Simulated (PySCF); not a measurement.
Isomers of C4H9F3Si2, mass 170.019 u with the commonest isotopes. Method: PySCF, PBE0-D3(BJ)/def2-SVP geometry optimisation, gas phase. One conformer each, none proved a minimum here; rigid rotors.

Problem. Order these by dipole moment, largest first.
A. `[CH2:1]=[CH:2][SiH2:3][CH2:4][SiH2:5][C:6]([F:7])([F:8])[F:9]` with C1–C2–Si3–C4 -117°, C2–Si3–C4–Si5 -166°, Si3–C4–Si5–C6 -54°
B. `[F:1][C:2]([F:3])([F:4])[SiH2:5][SiH2:6][CH:7]1[CH2:8][CH2:9]1` with C2–Si5–Si6–C7 -179°, Si5–Si6–C7–C8 -80°
C. `[F:1][C:2]([F:3])([F:4])[Si@H:5]1[CH2:6][CH2:7][CH2:8][SiH2:9]1` with C2–Si5–C6–C7 136°, Si5–C6–C7–C8 -49°, C6–C7–C8–Si9 54°, C7–C8–Si9–Si5 -30°
D. `[CH3:1][SiH2:2]/[CH:3]=[C:4](/[SiH3:5])[C:6]([F:7])([F:8])[F:9]` with C1–Si2–C3–C4 -84°
E. `[CH3:1][SiH2:2]/[CH:3]=[C:4](\[SiH3:5])[C:6]([F:7])([F:8])[F:9]` with C1–Si2–C3–C4 95°
F. `[F:1][C:2]([F:3])([F:4])[CH:5]1[CH2:6][SiH2:7][SiH2:8][CH2:9]1` with C2–C5–C6–Si7 -78°, C5–C6–Si7–Si8 -25°, C6–Si7–Si8–C9 1°, Si7–Si8–C9–C5 23°

Solution. B (3.27 D), A (2.96 D), C (2.72 D), E (2.43 D), F (2.07 D), D (1.90 D).

Problem. Order these by rotational constant C, smallest first.
A. `[CH3:1][SiH2:2]/[CH:3]=[C:4](\[SiH3:5])[C:6]([F:7])([F:8])[F:9]` with C1–Si2–C3–C4 95°
B. `[CH3:1][SiH2:2]/[CH:3]=[C:4](/[SiH3:5])[C:6]([F:7])([F:8])[F:9]` with C1–Si2–C3–C4 -84°
C. `[CH2:1]=[CH:2][SiH2:3][CH2:4][SiH2:5][C:6]([F:7])([F:8])[F:9]` with C1–C2–Si3–C4 -117°, C2–Si3–C4–Si5 -166°, Si3–C4–Si5–C6 -54°
D. `[F:1][C:2]([F:3])([F:4])[CH:5]1[CH2:6][SiH2:7][SiH2:8][CH2:9]1` with C2–C5–C6–Si7 -78°, C5–C6–Si7–Si8 -25°, C6–Si7–Si8–C9 1°, Si7–Si8–C9–C5 23°
E. `[F:1][C:2]([F:3])([F:4])[Si@H:5]1[CH2:6][CH2:7][CH2:8][SiH2:9]1` with C2–Si5–C6–C7 136°, Si5–C6–C7–C8 -49°, C6–C7–C8–Si9 54°, C7–C8–Si9–Si5 -30°
F. `[F:1][C:2]([F:3])([F:4])[SiH2:5][SiH2:6][CH:7]1[CH2:8][CH2:9]1` with C2–Si5–Si6–C7 -179°, Si5–Si6–C7–C8 -80°

Solution. F (441.8 MHz), C (474.0 MHz), A (558.3 MHz), B (628.1 MHz), E (672.6 MHz), D (805.8 MHz).

Problem. Order these by radius of gyration √(Σ m r²/M), smallest first.
A. `[F:1][C:2]([F:3])([F:4])[SiH2:5][SiH2:6][CH:7]1[CH2:8][CH2:9]1` with C2–Si5–Si6–C7 -179°, Si5–Si6–C7–C8 -80°
B. `[F:1][C:2]([F:3])([F:4])[Si@H:5]1[CH2:6][CH2:7][CH2:8][SiH2:9]1` with C2–Si5–C6–C7 136°, Si5–C6–C7–C8 -49°, C6–C7–C8–Si9 54°, C7–C8–Si9–Si5 -30°
C. `[CH3:1][SiH2:2]/[CH:3]=[C:4](/[SiH3:5])[C:6]([F:7])([F:8])[F:9]` with C1–Si2–C3–C4 -84°
D. `[F:1][C:2]([F:3])([F:4])[CH:5]1[CH2:6][SiH2:7][SiH2:8][CH2:9]1` with C2–C5–C6–Si7 -78°, C5–C6–Si7–Si8 -25°, C6–Si7–Si8–C9 1°, Si7–Si8–C9–C5 23°
E. `[CH3:1][SiH2:2]/[CH:3]=[C:4](\[SiH3:5])[C:6]([F:7])([F:8])[F:9]` with C1–Si2–C3–C4 95°
F. `[F:1][C:2]([F:3])([F:4])[C@@H:5]1[CH2:6][CH2:7][SiH2:8][SiH2:9]1` with C2–C5–C6–C7 179°, C5–C6–C7–Si8 53°, C6–C7–Si8–Si9 -27°, C7–Si8–Si9–C5 0°
G. `[CH2:1]=[CH:2][SiH2:3][CH2:4][SiH2:5][C:6]([F:7])([F:8])[F:9]` with C1–C2–Si3–C4 -117°, C2–Si3–C4–Si5 -166°, Si3–C4–Si5–C6 -54°

Solution. D (2.060 Å), B (2.214 Å), F (2.247 Å), C (2.284 Å), E (2.409 Å), G (2.582 Å), A (2.668 Å).

| SMILES | point group | Ia (u·Å²) | Ib (u·Å²) | Ic (u·Å²) | κ | μa (D) | μb (D) | μc (D) |
| --- | --- | --- | --- | --- | --- | --- | --- | --- |
| C[SiH2]/C=C(/[SiH3])C(F)(F)F | C1 | 322.57 | 645.97 | 804.66 | -0.67 | 0.83 | 1.60 | 0.61 |
| FC(F)(F)[SiH2][SiH2]C1CC1 | C1 | 168.37 | 1107.51 | 1143.95 | -0.99 | 3.12 | 0.88 | 0.47 |
| C[SiH2]/C=C(\[SiH3])C(F)(F)F | C1 | 292.05 | 776.69 | 905.26 | -0.84 | 2.40 | 0.04 | 0.38 |
| C=C[SiH2]C[SiH2]C(F)(F)F | C1 | 211.00 | 989.40 | 1066.13 | -0.96 | 2.19 | 1.88 | 0.64 |
| C[Si@H]1C[Si@H](C(F)(F)F)C1 | near Cs | 199.99 | 777.08 | 790.48 | -0.99 | 2.94 | 0.02 | 1.19 |
| FC(F)(F)[C@@H]1CC[SiH2][SiH2]1 | C1 | 233.13 | 682.82 | 801.55 | -0.86 | 2.05 | 0.88 | 0.66 |
| FC(F)(F)C1C[SiH2][SiH2]C1 | – | 280.25 | 534.91 | 627.19 | -0.72 | 0.64 | 0.02 | 1.96 |
| FC(F)(F)[Si@H]1CCC[SiH2]1 | C1 | 260.77 | 655.32 | 751.39 | -0.84 | 2.58 | 0.82 | 0.32 |

Cost: 8 timed runs behind this (PBE0-D3(BJ)/def2-SVP geometry optimisation; inputs of 18 atoms) took 2.3 to 8 min of wall time each (median 4.2 min), on one thread of various Arm Neoverse and Intel Xeon processors. The hosts were shared with other jobs.
